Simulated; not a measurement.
PBE against B3LYP (VWN5) for TaF5 in an excited triplet state (multiplicity 3). Each level is taken at its own relaxed geometries (where no basis is named, def2-TZVP with def2 ECPs; DFT functionals carry a dispersion term only where D3 is named).

The structure compared is the lowest at B3LYP (VWN5) among those that both levels reach and that pass the checks made (modes over 15 cm⁻¹, clear bonding, no singlet with degenerate open orbitals and, where defined, T1 under 0.022 for singlets or 0.03 for open shells and <S²> within 0.1 of the pure value). Its geometry at B3LYP (VWN5):

```xyz
6

Ta    -0.2510     0.1339    -0.1148
F      1.2966    -0.7538     1.1299
F     -1.7367     0.9409    -0.9197
F      0.3844     1.7698     0.5437
F      1.4801    -0.6180    -0.8085
F     -1.1737    -1.4728     0.1694
```
Charge 0, spin multiplicity 3.

| quantity | PBE | B3LYP (VWN5) | PBE − B3LYP (VWN5) |
|---|---|---|---|
| Ta(F)5 (Cs) above Ta(F)5 (Cs) [F–Ta 1.87/1.88/2.08 against 1.87/2.01/2.18 Å; sorted bond angles differing by up to 39°, perhaps another electronic state] (kcal/mol) | 1.4 | 3.2 | -1.8 |
| shortest F–Ta bond (Å) | 1.876 | 1.873 | +0.003 |
| longest F–Ta bond (Å) | 2.154 | 2.175 | -0.022 |
| highest mode (cm⁻¹) | 679 | 693 | -14 |
| harmonic zero-point energy (kcal/mol) | 5.86 | 5.96 | -0.10 |

Energy differences are electronic, without zero-point terms. The ab initio and DFT runs are unrestricted. Only some starts were tried; other isomers or loose complexes may lie lower. Modes are matched by rank, not by symmetry. 

B3LYP (VWN5) is itself an approximate functional, so these are differences between two approximations. Differences are taken before rounding.
Like structures have the same bonds, angles within 12° and torsions within 30°; open shells and d-metal species must also agree within 0.045 Å and 12 % in the top mode, and such a diatomic may not be both longer by over 0.015 Å and stiffer by over 3 % at one level, to screen out the grossest mismatches of electronic state.
Spin–orbit coupling is left out, which matters for heavy atoms. The multiplicity was held at 3, which is an excited state with an electron moved from fluorine to tantalum; the ground state of TaF5 is the closed-shell d⁰ singlet, a trigonal bipyramid, which was not computed here.
Bonds are judged by distance (1.2 times the sum of covalent radii, 1.32 for bridging hydrogen, 1.5 where pieces are held stiffly; atoms across a flat four-ring of two O, N, S or halogen bridges, and doubly bridged s-block atoms, are not joined).
